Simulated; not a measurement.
All numbers were calculated with an electronic-structure code.

`C[O][SnH][SH]` radical at its PBE0-D4/def2-TZVP geometry, where that method's forces vanish. Charge 0, multiplicity 2. Sn takes the def2 core potential.

```tsv
atom	x (Å)	y (Å)	z (Å)
C1	0.3164	1.2032	-0.9970
O2	0.3878	-0.0884	-0.4512
Sn3	-1.0949	-0.8330	0.6248
S4	0.0379	-2.6411	1.7529
H5	1.3301	1.5169	-1.2656
H6	-0.2946	1.2327	-1.9082
H7	-0.0848	1.9443	-0.2914
H8	-1.5204	0.3957	1.7925
H9	0.9224	-2.7303	0.7432
```

For each bond, give half the difference of the two atoms' forces along it (eV/Å; positive pushes the atoms apart) under PBE-D4, r2SCAN-D4, B3LYP-D4, ωB97M-V in def2-TZVPP. (Estimate.)

The calculation gave: 
| bond | length (Å) | PBE-D4 | r2SCAN-D4 | B3LYP-D4 | ωB97M-V |
| --- | --- | --- | --- | --- | --- |
| C1–O2 | 1.404 | 0.21 | 0.27 | 0.24 | 0.33 |
| C1–H5 | 1.095 | 0.10 | -0.05 | -0.12 | -0.13 |
| C1–H6 | 1.097 | 0.07 | -0.06 | -0.09 | -0.11 |
| C1–H7 | 1.099 | 0.05 | -0.07 | -0.08 | -0.09 |
| O2–Sn3 | 1.978 | 0.46 | 0.10 | 0.24 | -0.13 |
| Sn3–S4 | 2.414 | 0.26 | 0.10 | 0.26 | -0.07 |
| Sn3–H8 | 1.748 | 0.14 | 0.02 | 0.04 | -0.12 |
| S4–H9 | 1.345 | 0.25 | 0.00 | -0.02 | -0.09 |

B3LYP here is the variant with VWN-RPA as its local correlation; programs differ in this.

Wall-clock times of runs on this molecule (9 atoms): PBE-D4/def2-TZVPP single point, 8 s on 2 threads; B3LYP-D4/def2-TZVPP single point, 11 s on 2 threads; r2SCAN-D4/def2-TZVPP single point, 13 s on 2 threads; PBE0-D4/def2-TZVP relaxation, 48 s on one NVIDIA H100 GPU, with 2 threads. The processor was AMD EPYC 7R13. The hosts and some GPUs were shared with other jobs. The program was a development build.
